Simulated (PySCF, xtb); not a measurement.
Al2(mu-F)2(Me)4 (C4H12Al2F2), SMILES [Al]([CH3])([F])[CH3].[CH3][Al]([F])[CH3] (of the two monomers; the molecule is their bridged dimer), neutral, multiplicity 1.

Harmonic wavenumbers (cm⁻¹) from GFN2-xTB in xtb at its own minimum, in rising order: 30, 37, 41, 57, 59, 69, 96, 99, 122, 130, 136, 144, 207, 249, 257, 353, 397, 434, 515, 521, 522, 525, 538, 545, 596, 614, 654, 654, 706, 731, 1319, 1321, 1322, 1324, 1452, 1452, 1457, 1458, 1463, 1464, 1466, 1466, 2916, 2916, 2925, 2927, 2933, 2935, 2944, 2945, 2956, 2957, 2960, 2961.

Task: What does PBE0-D3(BJ)/def2-SVP (PySCF) give at its own minimum? (Estimate from the structure and the level; the computed values follow.)

Result: 46, 57, 65, 67, 72, 80, 129, 144, 152, 158, 170, 180, 278, 337, 427, 492, 512, 533, 599, 601, 607, 612, 615, 626, 686, 718, 724, 737, 753, 759, 1217, 1219, 1222, 1223, 1416, 1420, 1420, 1424, 1425, 1426, 1429, 1430, 3045, 3045, 3046, 3046, 3143, 3143, 3143, 3143, 3148, 3149, 3149, 3149. Paired by order, the mean absolute difference is 86 cm⁻¹ and the zero-point energies are 89.0 and 93.7 kcal/mol.
